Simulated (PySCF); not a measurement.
In(F)3(HOMe) (CH4F3InO), SMILES CO.[F][In]([F])[F] (of its parts, which are bonded in the computed structure), neutral, multiplicity 1.

Geometry optimised at B3LYP-D3(BJ)/def2-SVP. The structure was generated by enumeration; whether it is a known compound was not checked. The def2 effective core potentials stand for the cores of In; spin–orbit coupling is left out.

All values below come from PySCF with TDDFT-M06-2X/def2-SVPD.

Vertical excitations. Gas-phase values at a fixed geometry.

```
state  energy (eV)  λ (nm)      f                                                             main pairs
-----  -----------  ------  -----  ---------------------------------------------------------------------
S1            7.03     176  0.033                                     HOMO−3→LUMO 42 %, HOMO−1→LUMO 36 %
S2            7.06     176  0.009  HOMO−5→LUMO 28 %, HOMO−4→LUMO 26 %, HOMO−3→LUMO 21 %, HOMO−1→LUMO 5 %
S3            7.15     173  0.026   HOMO−4→LUMO 20 %, HOMO→LUMO 20 %, HOMO−2→LUMO 16 %, HOMO−1→LUMO 15 %
S4            7.24     171  0.019   HOMO−5→LUMO 40 %, HOMO−2→LUMO 14 %, HOMO−1→LUMO 12 %, HOMO→LUMO 11 %
S5            7.30     170  0.067  HOMO−2→LUMO 50 %, HOMO−3→LUMO 11 %, HOMO−1→LUMO 10 %, HOMO−5→LUMO 9 %
S6            7.34     169  0.068    HOMO−4→LUMO 37 %, HOMO→LUMO 28 %, HOMO−6→LUMO 10 %, HOMO−7→LUMO 6 %
S7            7.84     158  0.014                      HOMO−6→LUMO 54 %, HOMO→LUMO 21 %, HOMO→LUMO+1 9 %
S8            8.53     145  0.091                                                       HOMO−8→LUMO 70 %
S9            8.54     145  0.110                                                       HOMO−9→LUMO 73 %
S10           8.86     140  0.015                                                       HOMO−7→LUMO 56 %
T1            6.50     191      0                                     HOMO−1→LUMO 65 %, HOMO−2→LUMO 10 %
T2            6.53     190      0                                     HOMO−2→LUMO 62 %, HOMO−1→LUMO 12 %
T3            6.70     185      0   HOMO−3→LUMO 44 %, HOMO−5→LUMO 18 %, HOMO−4→LUMO 9 %, HOMO−2→LUMO 7 %
T4            6.82     182      0  HOMO−3→LUMO 32 %, HOMO−5→LUMO 22 %, HOMO−4→LUMO 15 %, HOMO−1→LUMO 9 %
```
Triplets are in the Tamm–Dancoff approximation, which puts them higher than full response would, so one can lie above its singlet here.
